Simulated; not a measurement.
Values are calculated unless marked as measured or tabulated.
At63+, 22 electrons, occupied as [Ar] 3d4.

Code: a radial shooting solver on a logarithmic mesh with Libxc functionals. Model: non-relativistic Kohn-Sham, TPSS, spin-polarised, spherical densities, point nucleus; open shells are filled with parallel spins first (spin-orbit coupling, left out, can overturn this in heavy ions); meta-GGA in the generalised Kohn-Sham scheme; relativity is left out, which matters for an element this heavy.

Energy parts (eV):
total: -469326.39
kinetic: 469295.44
electron-nucleus: -990782.26
Hartree: 58049.81
exchange-correlation: -5889.38

Orbitals (lengths in bohr, moments of r in powers of bohr; <r^-3> diverges for s and p1/2; r(90%) holds 90 % of the orbital's charge):
orbital,occ.,eigenvalue (eV),<r^2>,r(90%),<1/r>,<r^-3>
1s up,1,-89727.86,0.0004230,0.0316,84.47,-
1s down,1,-89727.81,0.0004230,0.0316,84.47,-
2s up,1,-18893.85,0.006448,0.114,20.09,-
2s down,1,-18867.46,0.006438,0.113,20.11,-
2p up,3,-18409.33,0.004744,0.101,20.09,22180
2p down,3,-18389.97,0.004734,0.101,20.11,22230
3s up,1,-7422.228,0.03578,0.257,8.302,-
3s down,1,-7398.368,0.03590,0.257,8.276,-
3p up,3,-7218.445,0.03238,0.248,8.255,5576
3p down,3,-7190.985,0.03252,0.248,8.227,5531
3d up,4,-6878.487,0.02403,0.220,8.157,1013
3d down,0,-6841.166,0.02417,0.220,8.141,1010

The highest occupied level is 3d up at -6878.5 eV. The spin density at the nucleus is -16.31 e/bohr^3 (1s -0.97, 2s -55.65, 3s 40.31). The electron density at the nucleus is 4.409e+05 e/bohr^3. For comparison, the ionisation energy in NIST's Atomic Spectra Database is 7068 eV (theoretical). In exact Kohn-Sham theory the highest level is minus the ionisation energy, but local and semilocal functionals leave it too shallow, through self-interaction and a potential that decays too fast; potentials with the right tail come closer. Summed over all electrons, <r^2> = 0.4047 bohr^2, which gives a Langevin (diamagnetic) susceptibility term of -0.32 x 10^-6 cm^3/mol. The density falls to 0.001 e/bohr^3 at r = 0.54 bohr. Spin moment in Bohr magnetons: 4. Virial ratio -V/T = 2.00007.

The calculation behind this took 0.1 s on one thread (processor not recorded).
